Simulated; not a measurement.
Reactions of CH₈BFSi₂, SMILES `B[SiH2][SiH2]CF`.

Computed with an electronic-structure code on PBE0-D4/def2-TZVP structures; ΔE is electronic, products minus reactants. CCSD(T)/CBS adds triple-zeta CCSD(T) − MP2 to the extrapolated MP2 energy (def2 sets, frozen cores). This one scheme is used for every species. DFT in def2-TZVPP. For Br, Se outer-core shells are correlated without core-valence functions, which leaves a few kJ/mol of doubt a bond. Scalar relativity is left out up to krypton. One conformer a species, not always the lowest. Close contacts that the SMILES don't draw, and that count in the energies: F···B 1.84 Å in `B[SiH2][SiH2]CF`; S···B 2.13 Å in `BC(C)=S`; Cl···B 2.28 Å in `B[SiH2][SiH2]Cl`.

```tsv
reaction	PBE0-D4 (eV)	CCSD/CBS(def2) (eV)	PBE-D4 (eV)	r2SCAN-D4 (eV)
`B[SiH2][SiH2]CF` + `[CH3][AlH][AlH][F]` → `[BH2][AlH][AlH][CH3]` + `FC[SiH2][SiH2]F`	1.00	0.92	1.04	1.03
`B[SiH2][SiH2]CF` + `CC#N` → `N#C[SiH2]CF` + `B[SiH2]C`	0.00	-0.30	0.09	-0.04
`B[SiH2][SiH2]CF` + `F[SiH3]` → `B[SiH2]F` + `FC[SiH2][SiH3]`	0.25	0.15	0.30	0.29
`B[SiH2][SiH2]CF` + `CC=S` → `BC(C)=S` + `FC[SiH2][SiH3]`	-0.52	-0.43	-0.54	-0.54
`B[SiH2][SiH2]CF` + `FCC(F)Br` → `BCC(F)Br` + `FC[SiH2][SiH2]F`	-2.13	-2.41	-2.00	-2.17
`B[SiH2][SiH2]CF` + `OBCBr` → `FC[SiH2]CBr` + `B[SiH2]BO`	0.60	0.46	0.62	0.61
`B[SiH2][SiH2]CF` + `[SiH3][SeH]` → `FC[Se][SiH3]` + `B[SiH2][SiH3]`	0.34	0.29	0.35	0.36
`B[SiH2][SiH2]CF` + Cl₂ → `B[SiH2][SiH2]Cl` + `FCCl`	-2.23	-2.19	-2.12	-2.21
`B[SiH2][SiH2]CF` + `CCNC(C)(C)C` → `BN(CC)C(C)(C)C` + `FC[SiH2][SiH3]`	-1.53	-1.65	-1.49	-1.53
`B[SiH2][SiH2]CF` + `N[SiH]1CN1` → `BN[SiH]1CN1` + `FC[SiH2][SiH3]`	-1.39	-1.51	-1.34	-1.38
```

**Question.** Give the CCSD(T)/CBS values in the same order. (Best estimate.)

**Answer.** The program gave: 1.00, -0.22, 0.23, -0.43, -2.32, 0.52, 0.33, -2.18, -1.63, -1.46 eV.

Largest T1 diagnostic: 0.019, for `BC(C)=S`.

Wall-clock times of runs on species here (2 to 24 atoms): PBE-D4/def2-TZVPP single point (27 runs), 0.45 to 4.6 s each on 2 to 4 threads, plus one NVIDIA H100 GPU for 2 of the runs; PBE0-D4/def2-TZVP vibrational analysis (18 runs), 4.2 s to 3.8 min each on 2 to 4 threads. They ran on various AMD EPYC, Arm Neoverse and Intel Xeon processors (where recorded). Some hosts and some GPUs were shared, so the times are rough. The program was a development build.
